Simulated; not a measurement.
Reactions of CH$_{7}$NOSi$_{2}$ (`N=C([SiH3])O[SiH3]`).

Computed with an electronic-structure code on PBE0-D4/def2-TZVP structures; ΔE is electronic, products minus reactants. CCSD(T)/CBS is the MP2 limit (def2-TZVPP, def2-QZVPP) plus CCSD(T) − MP2 in def2-TZVPP, frozen cores. This one scheme is used for every species. Functionals use def2-TZVPP. B3LYP here is the variant with VWN-RPA as its local correlation; programs differ in this. def2 core potentials past Kr. For Sb outer-core shells are correlated without core-valence functions, which leaves a few kJ/mol of doubt a bond. One conformer a species, not always the lowest.

```
                                                                                      reaction  B3LYP-D4 (kJ/mol)  ωB97X-V (kJ/mol)  r2SCAN-D4 (kJ/mol)  CCSD/CBS(def2) (kJ/mol)  CCSD(T)/CBS(def2) (kJ/mol)
                      `N=C([SiH3])O[SiH3]` + `[OH][SbH2]` → `[SiH3][O][SbH2]` + `N=C(O)[SiH3]`                -17               -17                 -16                      -18                         -16
             `N=C([SiH3])O[SiH3]` + `O[Si](O)(Cl)Cl` → `O[Si](Cl)(Cl)O[SiH3]` + `N=C(O)[SiH3]`                -26               -24                 -23                      -25                         -23
                                      `N=C([SiH3])O[SiH3]` + HCl → `N=C([SiH3])Cl` + `O[SiH3]`                 18                23                  15                       17                          16
                               `N=C([SiH3])O[SiH3]` + `N=CO` → `O/C=N/[SiH3]` + `N=C(O)[SiH3]`                 34                34                  31                       36                          36
`N=C([SiH3])O[SiH3]` + `[CH3][Al]([OH])[SiH3]` → `[CH3][Al]([SiH3])[O][SiH3]` + `N=C(O)[SiH3]`                -27               -27                 -27                      -28                         -25
                   `N=C([SiH3])O[SiH3]` + `O[BH][AlH2]` → `[AlH2][BH]O[SiH3]` + `N=C(O)[SiH3]`                  2                 2                   2                        0                           2
                           `N=C([SiH3])O[SiH3]` + `C=C(O)F` → `C=C(F)O[SiH3]` + `N=C(O)[SiH3]`                 -3                -3                  -3                       -3                          -2
                                 `N=C([SiH3])O[SiH3]` + SiH₄ → `N=C([SiH3])[SiH3]` + `O[SiH3]`                 19                21                  22                        7                           8
```

Largest T1 diagnostic: 0.014, for `N=C(O)[SiH3]`.

Wall times of runs on species here (2 to 14 atoms): PBE0-D4/def2-TZVPP single point (19 runs), 0.2 to 8.6 s each on 2 to 4 threads, plus one NVIDIA H100 GPU for one of the runs; wB97X-V/def2-TZVPP single point (19 runs), 0.6 to 16 s each on 2 to 4 threads, plus one NVIDIA H100 GPU for one of the runs; MP2/def2-QZVPP single point (16 runs), 3.4 to 51 s each on 2 to 4 threads, plus one NVIDIA H100 GPU for one of the runs; PBE0-D4/def2-TZVP vibrational analysis (16 runs), 1.5 s to 4.1 min each on 2 to 4 threads. They ran on various AMD EPYC, Arm Neoverse and Intel Xeon processors (where recorded). Some hosts and some GPUs were shared, and the program was a development build.
